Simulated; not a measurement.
A set of 12 reactions (ligand exchange), with CCSD(T)/CBS values in kJ/mol:

```csv
reaction,ΔE
`BCCN` + `C=C(N)O` → `BOC(=C)N` + `CCN`,-127.7
`C#C[SiH2][AlH][SiH3]` + `CC[SiH2]O` → `CC[SiH2]O[SiH3]` + `C#C[SiH2][AlH2]`,-81.7
`O[AsH][GeH3]` + `OC(O)F` → `OC(F)[O][GeH3]` + `O[AsH2]`,0.1
`ClB(Cl)Cl` + NH₃ → `NB(Cl)Cl` + HCl,-49.3
`C[Si](N)(O)[SiH3]` + HBr → `C[Si](N)(O)Br` + SiH₄,-127.2
`C[O][Sn]([NH2])([F])[F]` + H–F → `[NH2][Sn]([F])([F])[F]` + CH₃OH,-18.1
`O[Si@H](F)N[Si@H](O)Cl` + `C[SiH](N)O` → `C[Si@H](O)N[Si@@H](O)F` + `N[SiH](O)Cl`,-3.7
`B[O][AlH][NH2]` + `OC(F)Cl` → `BOC(F)Cl` + `[NH2][AlH][OH]`,16.7
`C[O][GeH2][Cl]` + H₂Se → `C[O][GeH2][SeH]` + HCl,4.4
`F/C(Br)=C\[SiH3]` + `NC([SiH3])S` → `NC([SiH3])S[SiH3]` + `C=C(F)Br`,-51.6
`BN([SiH3])[SiH2]C` + `O[SiH2]F` → `C[SiH2]O[SiH2]F` + `BN[SiH3]`,-63.5
`C[SiH2][SiH2][AlH2]` + `N[SiH2]F` → `C[SiH2]N[SiH2]F` + `[AlH2][SiH3]`,-49.1
```

Calculated with an electronic-structure code (gas phase, PBE0-D4/def2-TZVP geometries, no zero-point term in ΔE). CCSD(T)/CBS is the MP2 limit (def2-TZVPP, def2-QZVPP) plus CCSD(T) − MP2 in def2-TZVPP, frozen cores. This one scheme is used for every species. Functionals use def2-TZVPP. B3LYP here is the variant with VWN-RPA as its local correlation; programs differ in this. Elements past krypton have def2 core potentials. For As, Br, Ge, Se, Sn outer-core shells are correlated without core-valence functions, which leaves a few kJ/mol of doubt a bond. Scalar relativity is left out up to krypton. Each species was taken in one conformer, which may not be the lowest.

Give the mean, mean absolute and largest difference (level minus CCSD(T)/CBS, kJ/mol) for: PBE-D4, PBE0-D4, ωB97X-V, ωB97M-V, PBE, r2SCAN, B3LYP, MP2/def2-TZVPP, SCS-MP2/def2-TZVPP, CCSD(T)/def2-TZVPP, HF/def2-QZVPP, SCS-MP2/def2-QZVPP, MP2/CBS(def2), CCSD/CBS(def2). (Estimate.)

The program gave:
```json
{"level": "PBE-D4", "mean": "7.7", "mean absolute": "10.4", "largest": "43.6"}
{"level": "PBE0-D4", "mean": "5.5", "mean absolute": "7.4", "largest": "30.1"}
{"level": "ωB97X-V", "mean": "-0.2", "mean absolute": "3.3", "largest": "-9.7"}
{"level": "ωB97M-V", "mean": "-0.4", "mean absolute": "3.1", "largest": "-8.7"}
{"level": "PBE", "mean": "7.2", "mean absolute": "9.8", "largest": "41.9"}
{"level": "r2SCAN", "mean": "2.5", "mean absolute": "5.6", "largest": "25.7"}
{"level": "B3LYP", "mean": "-1.8", "mean absolute": "5.2", "largest": "-14.6"}
{"level": "MP2/def2-TZVPP", "mean": "-0.8", "mean absolute": "2.7", "largest": "-7.6"}
{"level": "SCS-MP2/def2-TZVPP", "mean": "-3.4", "mean absolute": "4.7", "largest": "-18.4"}
{"level": "CCSD(T)/def2-TZVPP", "mean": "0.2", "mean absolute": "1.5", "largest": "3.7"}
{"level": "HF/def2-QZVPP", "mean": "-11.9", "mean absolute": "17.5", "largest": "-68.6"}
{"level": "SCS-MP2/def2-QZVPP", "mean": "-3.8", "mean absolute": "4.9", "largest": "-20.4"}
{"level": "MP2/CBS(def2)", "mean": "-1.0", "mean absolute": "2.9", "largest": "-11.3"}
{"level": "CCSD/CBS(def2)", "mean": "-1.7", "mean absolute": "2.8", "largest": "-12.3"}
```

The largest T1 diagnostic in the set is 0.015, for `C#C[SiH2][AlH][SiH3]` (customary mark 0.02).

CCSD(T)/CBS is a level of theory with its own doubt, and the functionals carry their triple-zeta basis error, so these figures describe this set and don't rank the functionals.

Wall-clock times of runs on species here (2 to 15 atoms): PBE-D4/def2-TZVPP single point (47 runs), 0.2 to 8 s each on 2 to 4 threads, plus one NVIDIA H100 GPU for 6 of the runs; wB97X-V/def2-TZVPP single point (47 runs), 0.4 to 17 s each on 2 to 4 threads, plus one NVIDIA H100 GPU for 6 of the runs; wB97M-V/def2-TZVPP single point (47 runs), 0.55 to 24 s each on 2 to 4 threads, plus one NVIDIA H100 GPU for 6 of the runs; CCSD(T)/def2-QZVPP single point (11 runs), 0.75 to 87 s each on 2 to 4 threads, plus one NVIDIA H100 GPU for 3 of the runs; CCSD(T)/def2-TZVPP single point (47 runs), 0.25 s to 7.2 min each on 2 to 4 threads, plus one NVIDIA H100 GPU for 11 of the runs; PBE0-D4/def2-TZVP vibrational analysis (34 runs), 1.2 s to 4.7 min each on 2 to 4 threads, plus one NVIDIA H100 GPU for 2 of the runs. They ran on various AMD EPYC, Arm Neoverse and Intel Xeon processors (where recorded). Some hosts and some GPUs were shared, so the times are rough. The program was a development build.
